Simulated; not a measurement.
Relaxation of PH4 (start shape: square pyramidal with the centre at the apex). Method: frozen-core CCSD(T)/def2-TZVP, unrestricted.

Input:
```yaml
crystal:
  periodic: [false, false, false]
  atoms:
    - { symbol: P, position_ang: [0.0, 0.0, 0.474] }
    - { symbol: H, position_ang: [1.2706, 0.0, -0.1185] }
    - { symbol: H, position_ang: [0.0, 1.2706, -0.1185] }
    - { symbol: H, position_ang: [-1.2706, 0.0, -0.1185] }
    - { symbol: H, position_ang: [0.0, -1.2706, -0.1185] }
basis:
  gaussian: { orbitals: def2-TZVP }
correlation:
  method: ccsd_t
scf:
  omitted_lower_state_checks: [cluster_reference, increment]
magnetization:
  spin_polarized: true
  initial_magnetization: 1
relax:
  f_tol: 0.004
  max_steps: 150
  escape_saddle: false
```

Output:

```
[...]
perturbative tasks: 672 of 2240
perturbative tasks: 784 of 2240
perturbative tasks: 896 of 2240
perturbative tasks: 1008 of 2240
perturbative tasks: 1120 of 2240
perturbative tasks: 1232 of 2240
perturbative tasks: 1344 of 2240
perturbative tasks: 1456 of 2240
perturbative tasks: 1568 of 2240
perturbative tasks: 1680 of 2240
perturbative tasks: 1792 of 2240
perturbative tasks: 1904 of 2240
perturbative tasks: 2016 of 2240
perturbative tasks: 2128 of 2240
perturbative correction -0.21875950 eV, -0.0080392635 hartree
the calculation of the forces begins
relax step   3: F+E_penalty+E_count = -9337.37681222 eV  Δ(F+E_penalty+E_count) = -5.664e-2 eV  max|allowed force component| = 1.264e-1 eV/Å  Δτ_max = 0.0557 Å  (31 SCF iters, accepted)
these checks for a lower state are left out or cut short: starts, cluster_reference, orbital_swaps, neighbouring_geometries, increment
integrals: 0.04 GiB planned
469 factors; integrals over basis functions are off by at most 2.5e-4 eV
mean field: 0.10 GiB planned
mean field -9331.39969110 eV, -342.9226135981 hartree, gradient 1.2e-6 eV, S^2 0.805984; 0 other end points of the search recorded, 0 dependent functions left out
5 core orbitals not correlated
reference -9331.39969110 eV, -342.9226135981 hartree; 5, 4 occupied and 51, 52 virtual orbitals, 469 factors
densities: 0.22 GiB planned
second order -4.84022658 eV of doubles, -0.00000000 eV of singles
coupled cluster: 0.17 GiB planned
cycle   1  -5.46826296 eV  change   -6.3e-1 eV  update   6.5e-2  0.05 s
cycle   2  -5.72901820 eV  change   -2.6e-1 eV  update   2.7e-2  0.05 s
cycle   3  -5.75734244 eV  change   -2.8e-2 eV  update   9.8e-3  0.05 s
cycle   4  -5.75888647 eV  change   -1.5e-3 eV  update   3.4e-3  0.05 s
cycle   5  -5.75910698 eV  change   -2.2e-4 eV  update   1.1e-3  0.05 s
cycle   6  -5.75934611 eV  change   -2.4e-4 eV  update   2.9e-4  0.05 s
cycle   7  -5.75940469 eV  change   -5.9e-5 eV  update   9.9e-5  0.05 s
cycle   8  -5.75938017 eV  change    2.5e-5 eV  update   3.1e-5  0.05 s
cycle   9  -5.75937815 eV  change    2.0e-6 eV  update   8.9e-6  0.05 s
cycle  10  -5.75937999 eV  change   -1.8e-6 eV  update   2.5e-6  0.05 s
cycle  11  -5.75937940 eV  change    5.8e-7 eV  update   7.2e-7  0.05 s
perturbative tasks: 0 of 2240
perturbative tasks: 112 of 2240
perturbative tasks: 224 of 2240
perturbative tasks: 336 of 2240
perturbative tasks: 448 of 2240
perturbative tasks: 560 of 2240
perturbative tasks: 672 of 2240
perturbative tasks: 784 of 2240
perturbative tasks: 896 of 2240
perturbative tasks: 1008 of 2240
perturbative tasks: 1120 of 2240
perturbative tasks: 1232 of 2240
perturbative tasks: 1344 of 2240
perturbative tasks: 1456 of 2240
perturbative tasks: 1568 of 2240
perturbative tasks: 1680 of 2240
perturbative tasks: 1792 of 2240
perturbative tasks: 1904 of 2240
perturbative tasks: 2016 of 2240
perturbative tasks: 2128 of 2240
perturbative correction -0.21937701 eV, -0.0080619564 hartree
the calculation of the forces begins
relax step   4: F+E_penalty+E_count = -9337.37844752 eV  Δ(F+E_penalty+E_count) = -1.635e-3 eV  max|allowed force component| = 5.017e-2 eV/Å  Δτ_max = 0.0162 Å  (34 SCF iters, accepted)
these checks for a lower state are left out or cut short: starts, cluster_reference, orbital_swaps, neighbouring_geometries, increment
integrals: 0.04 GiB planned
469 factors; integrals over basis functions are off by at most 2.5e-4 eV
mean field: 0.10 GiB planned
mean field -9331.40071917 eV, -342.9226513790 hartree, gradient 1.3e-6 eV, S^2 0.805546; 0 other end points of the search recorded, 0 dependent functions left out
5 core orbitals not correlated
reference -9331.40071917 eV, -342.9226513790 hartree; 5, 4 occupied and 51, 52 virtual orbitals, 469 factors
densities: 0.22 GiB planned
second order -4.84053054 eV of doubles, -0.00000000 eV of singles
coupled cluster: 0.17 GiB planned
cycle   1  -5.46850111 eV  change   -6.3e-1 eV  update   6.4e-2  0.05 s
cycle   2  -5.72880675 eV  change   -2.6e-1 eV  update   2.7e-2  0.05 s
cycle   3  -5.75697861 eV  change   -2.8e-2 eV  update   9.7e-3  0.05 s
cycle   4  -5.75849463 eV  change   -1.5e-3 eV  update   3.4e-3  0.05 s
cycle   5  -5.75870724 eV  change   -2.1e-4 eV  update   1.1e-3  0.05 s
cycle   6  -5.75894186 eV  change   -2.3e-4 eV  update   2.9e-4  0.05 s
cycle   7  -5.75900049 eV  change   -5.9e-5 eV  update   9.6e-5  0.05 s
cycle   8  -5.75897656 eV  change    2.4e-5 eV  update   3.1e-5  0.05 s
cycle   9  -5.75897486 eV  change    1.7e-6 eV  update   8.7e-6  0.05 s
cycle  10  -5.75897608 eV  change   -1.2e-6 eV  update   2.5e-6  0.05 s
cycle  11  -5.75897603 eV  change    4.3e-8 eV  update   7.0e-7  0.05 s
perturbative tasks: 0 of 2240
perturbative tasks: 112 of 2240
perturbative tasks: 224 of 2240
perturbative tasks: 336 of 2240
perturbative tasks: 448 of 2240
perturbative tasks: 560 of 2240
perturbative tasks: 672 of 2240
perturbative tasks: 784 of 2240
perturbative tasks: 896 of 2240
perturbative tasks: 1008 of 2240
perturbative tasks: 1120 of 2240
perturbative tasks: 1232 of 2240
perturbative tasks: 1344 of 2240
perturbative tasks: 1456 of 2240
perturbative tasks: 1568 of 2240
perturbative tasks: 1680 of 2240
perturbative tasks: 1792 of 2240
perturbative tasks: 1904 of 2240
perturbative tasks: 2016 of 2240
perturbative tasks: 2128 of 2240
perturbative correction -0.21915991 eV, -0.0080539783 hartree
the calculation of the forces begins
relax step   5: F+E_penalty+E_count = -9337.37885512 eV  Δ(F+E_penalty+E_count) = -4.076e-4 eV  max|allowed force component| = 6.057e-4 eV/Å  Δτ_max = 0.0049 Å  (35 SCF iters, accepted)
these checks for a lower state are left out or cut short: cluster_reference, increment
integrals: 0.04 GiB planned
469 factors; integrals over basis functions are off by at most 2.5e-4 eV
mean field: 0.10 GiB planned
mean field evaluation 64: about -9331.4007 eV, gradient 6.2e-2 eV
mean field -9331.40071917 eV, -342.9226513790 hartree, gradient 1.3e-6 eV, S^2 0.805546; 1 other end points of the search recorded, 0 dependent functions left out
5 core orbitals not correlated
reference -9331.40071917 eV, -342.9226513790 hartree; 5, 4 occupied and 51, 52 virtual orbitals, 469 factors
densities: 0.22 GiB planned
second order -4.84053054 eV of doubles, -0.00000000 eV of singles
coupled cluster: 0.17 GiB planned
cycle   1  -5.46850111 eV  change   -6.3e-1 eV  update   6.4e-2  0.06 s
cycle   2  -5.72880675 eV  change   -2.6e-1 eV  update   2.7e-2  0.05 s
cycle   3  -5.75697861 eV  change   -2.8e-2 eV  update   9.7e-3  0.05 s
cycle   4  -5.75849463 eV  change   -1.5e-3 eV  update   3.4e-3  0.05 s
cycle   5  -5.75870724 eV  change   -2.1e-4 eV  update   1.1e-3  0.05 s
cycle   6  -5.75894187 eV  change   -2.3e-4 eV  update   2.9e-4  0.05 s
cycle   7  -5.75900049 eV  change   -5.9e-5 eV  update   9.6e-5  0.05 s
cycle   8  -5.75897654 eV  change    2.4e-5 eV  update   3.1e-5  0.05 s
cycle   9  -5.75897490 eV  change    1.6e-6 eV  update   8.7e-6  0.05 s
cycle  10  -5.75897609 eV  change   -1.2e-6 eV  update   2.5e-6  0.05 s
cycle  11  -5.75897600 eV  change    8.5e-8 eV  update   7.0e-7  0.05 s
perturbative tasks: 0 of 2240
perturbative tasks: 112 of 2240
perturbative tasks: 224 of 2240
perturbative tasks: 336 of 2240
perturbative tasks: 448 of 2240
perturbative tasks: 560 of 2240
perturbative tasks: 672 of 2240
perturbative tasks: 784 of 2240
perturbative tasks: 896 of 2240
perturbative tasks: 1008 of 2240
perturbative tasks: 1120 of 2240
perturbative tasks: 1232 of 2240
perturbative tasks: 1344 of 2240
perturbative tasks: 1456 of 2240
perturbative tasks: 1568 of 2240
perturbative tasks: 1680 of 2240
perturbative tasks: 1792 of 2240
perturbative tasks: 1904 of 2240
perturbative tasks: 2016 of 2240
perturbative tasks: 2128 of 2240
perturbative correction -0.21915991 eV, -0.0080539781 hartree
the calculation of the forces begins
Total energy: -9337.37885509 eV, -343.1423438217 hartree
Atom 0 at    -0.000000     0.000000     0.559409 Å, force     0.000000    -0.000000    -0.000606 eV/Å
Atom 1 at     1.314494    -0.000000    -0.139852 Å, force    -0.000467     0.000000     0.000151 eV/Å
Atom 2 at     0.000000     1.314494    -0.139852 Å, force    -0.000000    -0.000465     0.000152 eV/Å
Atom 3 at    -1.314494    -0.000000    -0.139852 Å, force     0.000467     0.000000     0.000151 eV/Å
Atom 4 at     0.000000    -1.314494    -0.139852 Å, force    -0.000000     0.000465     0.000152 eV/Å
Dipole moment:     0.000000     0.000000    -0.176737 e Å
Checks for a lower state left out: cluster_reference, increment
```

Vibrations at the relaxed geometry, end of the output:

```
perturbative tasks: 1904 of 2240
perturbative tasks: 2016 of 2240
perturbative tasks: 2128 of 2240
perturbative correction -0.21918483 eV, -0.0080548939 hartree
the calculation of the forces begins
WARN: phonons: modes at or below zero, which the zero-point energy, F, S and C_V leave out: 1, the lowest at -1086.24 cm⁻¹ …
Total energy: -9337.37885668 eV, -343.1423438802 hartree
Atom 0 at     0.000000     0.000000     0.559409 Å, force    -0.000000     0.000000    -0.000598 eV/Å
Atom 1 at     1.314494     0.000000    -0.139852 Å, force    -0.000467    -0.000000     0.000149 eV/Å
Atom 2 at     0.000000     1.314494    -0.139852 Å, force     0.000000    -0.000465     0.000150 eV/Å
Atom 3 at    -1.314494     0.000000    -0.139852 Å, force     0.000467    -0.000000     0.000149 eV/Å
Atom 4 at     0.000000    -1.314494    -0.139852 Å, force     0.000000     0.000465     0.000150 eV/Å
Dipole moment:     0.000000    -0.000000    -0.176735 e Å
Vibrations: -1086.24 570.45 570.45 977.01 1251.01 1628.85 1847.25 1847.25 2059.11 cm⁻¹, zero-point energy 0.666501 eV
Checks for a lower state left out: cluster_reference, increment
```

Outcome: the intended bonds are there, in a shape that is square pyramidal with the centre at the apex; first-order saddle, 1086i cm⁻¹. The symmetry of the start probably held the run here. Following the imaginary mode down leads 28.2 kcal/mol lower, to a minimum (same bonds, four-coordinate with largest angles of 171° and 100°; C2v). <S²> of the reference = 0.81 at the saddle and 0.78 at that minimum. Bonds are judged by distance (1.2 times the sum of covalent radii, 1.32 for bridging hydrogen, 1.5 where pieces are held stiffly; atoms across a flat four-ring of two O, N, S or halogen bridges, and doubly bridged s-block atoms, are not joined).
